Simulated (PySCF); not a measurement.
## A failing input for HgH

```python
from pyscf import gto, scf, mp

mol = gto.M(
    atom='Hg 0 0 0; H 0 0 1.695',
    basis='crenbl',
    ecp={'Hg': 'crenbl'},
    charge=0,
    spin=83,
    verbose=4,
)
mf = scf.UHF(mol)
mf.kernel()
mp.MP2(mf).kernel()
mf.dip_moment()
print('orbital energies (hartree):', [e[max(0, n-3):n+3].round(4) for e, n in zip(mf.mo_energy, mol.nelec)])
```

```bash
$ OMP_NUM_THREADS=1 python input.py
```

The log, shortened:

```
Traceback (most recent call last):
  File "input.py", line 3, in <module>
    mol = gto.M(
          ^^^^^^
  File "pyscf/gto/mole.py", line 119, in M
    mol.build(*args, **kwargs)
  File "pyscf/gto/mole.py", line 2604, in build
    self.nelec
  File "pyscf/gto/mole.py", line 2390, in nelec
    assert (nalpha >= 0 and nbeta >= 0)
            ^^^^^^^^^^^^^^^^^^^^^^^^^^
AssertionError
```

Task: Which setting is at fault, why, and what does a mended input give?

Result: The spin (2S) (83): it asks for more unpaired electrons than the system has. With this edit
```diff
-     spin=83,
+     spin=1,
```
the run finishes: E(SCF) = -153.201679 Eh, 11 cycles, E(MP2) − E(SCF) = -0.20487 Eh, ⟨S²⟩ = 0.781, μz(SCF) = -0.48 D.

The bond length is a typed value, not an optimised one. No search for the lowest solution was made.
